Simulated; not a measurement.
Input (B2PLYP/def2-TZVPD):

Input:
```yaml
crystal:
  periodic: [false, false, false]
  atoms:
    - {symbol: C, position_ang: [-0.00000000, -0.00000000, -0.76527862]}
    - {symbol: F, position_ang: [0.00000000, 0.00000000, 0.51018575]}
basis:
  gaussian:
    orbitals: def2-TZVPD
hamiltonian:
  xc: {name: B2PLYP}
total_charge: -1
magnetization: {spin_polarized: true, initial_magnetization: 2}
correlation: {electrons: outside_noble_gas}
```

Output:

```
WARN dft: RAYON_NUM_THREADS=1 ignored (pool sized by the plan → 1); use --threads N
Functional definition: B2PLYP
integrals: 0.03 GiB planned
495 factors; integrals over basis functions are off by at most 1.4e-3 eV
mean field: 0.20 GiB planned
mean field evaluation 1: about -3734.1882 eV, gradient 5.4e1 eV
mean field evaluation 2: about -3734.1897 eV, gradient 5.4e1 eV
mean field evaluation 4: about -3744.9514 eV, gradient 7.9e0 eV
mean field evaluation 8: about -3745.2470 eV, gradient 2.4e-1 eV
mean field evaluation 16: about -3745.2482 eV, gradient 2.2e-5 eV
mean field -3745.24820380 eV, -137.6353328692 hartree, gradient 5.5e-6 eV, S^2 2.015655; 0 other end points of the search recorded, 0 dependent functions left out
2 core orbitals not correlated
reference -3745.24831594 eV, -137.6353369905 hartree; 7, 5 occupied and 68, 70 virtual orbitals, 495 factors
second order -12.03054813 eV of doubles, -0.00000000 eV of singles
Total energy: -3748.49656394 eV, -137.7547079026 hartree
```
